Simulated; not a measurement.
Pu LXX, 25 electrons, occupied as [Ar] 3d7. Calculated with a radial shooting solver on a logarithmic mesh with Libxc functionals: non-relativistic Kohn-Sham, LDA (Slater exchange, Perdew-Wang correlation), spin-polarised, spherical densities, point nucleus; open shells are filled with parallel spins first (spin-orbit coupling, left out, can overturn this in heavy ions); relativity is left out, which matters for an element this heavy.

Normalised radial functions P(r) = r R(r), r in bohr:

r	3s down	4s up
0.0008561	0.2418	0.1492
0.001227	0.3343	0.2063
0.001745	0.4519	0.2788
0.002501	0.6007	0.3705
0.003556	0.7664	0.4726
0.005056	0.9278	0.5716
0.007247	1.0329	0.6351
0.01031	0.9830	0.6012
0.01477	0.6480	0.3887
0.021	-0.0441	-0.0459
0.0301	-1.0084	-0.6401
0.0428	-1.6900	-1.0211
0.06086	-1.2981	-0.6646
0.08724	0.5379	0.5775
0.124	2.4985	1.4488
0.1778	2.6858	0.2687
0.2528	1.2869	-1.8703
0.3624	0.2358	-1.9219
0.5152	0.0132	-0.5810
0.7326	0.0001	-0.0457

3s down: eigenvalue -8952.2 eV, 2 radial nodes at r = 0.0206, 0.0800 bohr, <r> = 0.161 bohr, 90 % of the charge inside 0.233 bohr. 4s up (empty): eigenvalue -4727.7 eV, 3 radial nodes at r = 0.0204, 0.0752, 0.185 bohr, <r> = 0.300 bohr, 90 % of the charge inside 0.421 bohr.

The calculation behind this needed 0.11 s of wall time on one thread (processor not recorded).
